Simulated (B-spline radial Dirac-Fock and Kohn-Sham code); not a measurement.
Core and valence levels of Es⁴²⁺

System: the Es⁴²⁺ ion, configuration [Kr] 4d10 4f11; nuclear rms radius 5.8505 fm (A = 252).

Model: ΔSCF Dirac-Fock with Breit, self-energy and vacuum polarisation, finite nucleus, configuration average. Program: a radial B-spline solver. Electron correlation is not included. Energies are counted from the vacuum level.

All terms are in eV, carry their sign (relaxation lowers the binding energy) and add up to the binding energy; ⟨r⟩ is the mean radius of the orbital in the initial state.

| subshell | −ε (Koopmans) | relaxation | Breit | QED | binding energy | ⟨r⟩ (bohr) |
| --- | --- | --- | --- | --- | --- | --- |
| K (1s) | 141107.4 | -88.39 | -621.50 | -333.87 | 140063.6 | 0.012 |
| L1 (2s) | 28622.4 | -44.50 | -81.03 | -58.18 | 28438.7 | 0.050 |
| L2 (2p1/2) | 27707.4 | -50.71 | -134.04 | -6.91 | 27515.7 | 0.040 |
| L3 (2p3/2) | 22147.7 | -43.25 | -67.40 | -8.19 | 22028.8 | 0.051 |
| M1 (3s) | 8643.6 | -18.39 | -17.36 | -13.78 | 8594.0 | 0.131 |
| M2 (3p1/2) | 8226.9 | -19.98 | -28.59 | -2.12 | 8176.2 | 0.123 |
| M3 (3p3/2) | 6901.0 | -16.44 | -13.78 | -2.36 | 6868.4 | 0.142 |
| M4 (3d3/2) | 6260.3 | -19.85 | -12.75 | 0.79 | 6228.5 | 0.122 |
| M5 (3d5/2) | 6004.7 | -18.70 | -8.73 | 0.18 | 5977.5 | 0.128 |
| N1 (4s) | 3408.0 | -3.84 | -4.97 | -3.99 | 3395.2 | 0.278 |
| N2 (4p1/2) | 3214.4 | -4.08 | -7.94 | -0.59 | 3201.8 | 0.275 |
| N3 (4p3/2) | 2832.2 | -2.98 | -3.63 | -0.68 | 2824.9 | 0.308 |
| N4 (4d3/2) | 2528.2 | -3.37 | -3.09 | 0.20 | 2521.9 | 0.299 |
| N5 (4d5/2) | 2457.5 | -3.03 | -2.01 | 0.03 | 2452.5 | 0.309 |
| N6,7 (4f) | 2061.8 | -3.77 | -0.73 | 0.16 | 2057.5 | 0.290 |

For the deepest level, K (1s), the Breit terms make up -0.444 % of the binding energy, QED -0.238 % and orbital relaxation -0.063 %.

Spin-orbit splittings: 2p 5486.9 eV, 3p 1307.8 eV, 3d 251.0 eV, 4p 376.9 eV, 4d 69.43 eV.

Going to the tabulated ground configuration of the next ion removes an electron from N6,7 (4f), computed at 2057.5 eV. NIST lists 1950 ± 100 eV as the ionisation energy of this species (theoretical), -107.49 eV from the computed value. Where a p, d or f shell is open in either ion the computed value averages over both j values and all terms, while the table refers to the lowest levels; that difference holds spin-orbit splitting (largest in heavy or highly charged ions), term energies where several electrons share open shells, and correlation, and it can reach 10 % or more.
